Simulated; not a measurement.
`OB[SiH3]` + `C=NCS` → `C=NCS[SiH3]` + `BO`  (cleavage of the Si–B bond)

Calculated with an electronic-structure code (gas phase, PBE0-D4/def2-TZVP geometries, no zero-point term in ΔE). CBS: MP2 limit from def2 TZ/QZ plus the TZ coupled-cluster correction, frozen cores. This one scheme is used for every species. DFT in def2-TZVPP. One conformer a species, not always the lowest.

Problem. Is it downhill or uphill in electronic energy at CCSD(T)/CBS, and by how much? (Estimate.)

Solution. Computed: Downhill: ΔE = -0.85 eV.

Problem. What do these levels give: revPBE-D4, B97M-V, PBE0-D4, BHLYP-D4, CAM-B3LYP-D4, PBE, revPBE, r2SCAN, BHLYP, CAM-B3LYP, CCSD(T)/def2-SVP, HF/CBS(def2)? (Estimate.)

Solution. The calculation gave: revPBE-D4 -0.80, B97M-V -0.79, PBE0-D4 -0.80, BHLYP-D4 -0.89, CAM-B3LYP-D4 -0.82, PBE -0.71, revPBE -0.68, r2SCAN -0.81, BHLYP -0.81, CAM-B3LYP -0.77, CCSD(T)/def2-SVP -0.77, HF/CBS(def2) -0.84 eV.

Largest T1 diagnostic among the species: 0.014.

From BLYP to BHLYP (50 % exact exchange), in def2-TZVPP and without D4, ΔE moves by −0.10 eV. The D4 term adds −0.09 eV with B3LYP and −0.05 eV with PBE0; it sums over pairs of atoms, weighted by their polarisabilities, and B3LYP, whose exchange is more repulsive, gets the larger term.

B3LYP here is the variant with VWN-RPA as its local correlation; programs differ in this.

Wall times of runs on species here (5 to 12 atoms): revPBE-D4/def2-TZVPP single point (4 runs), 0.55 to 2.6 s each; PBE0-D4/def2-TZVP vibrational analysis (4 runs), 13 s to 3.5 min each. They ran on 2 to 4 threads of Arm Neoverse V1 or Arm Neoverse V2 (where recorded). Some hosts were shared with other jobs. The program was a development build.
